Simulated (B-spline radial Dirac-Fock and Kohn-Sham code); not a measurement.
Level of theory: multi-electron Dirac-Fock with separately optimised hole states, Breit and Lamb-shift corrections added in first order; a radial B-spline solver. Free neutral atoms.

Q: Order these X-ray lines by photon energy, lowest first.
A. U Lη
B. Cd Kα2
C. Pa Lγ4
D. U Lγ5
E. Mo Kβ2''
F. Ra Lβ2

A: F (14836.4 eV), A (15391.3 eV), D (19499.6 eV), E (19960.5 eV), C (20915.9 eV), B (22982.2 eV).

Values without a named source are computed, but for edge energies of neutral atoms, which are taken from tables.
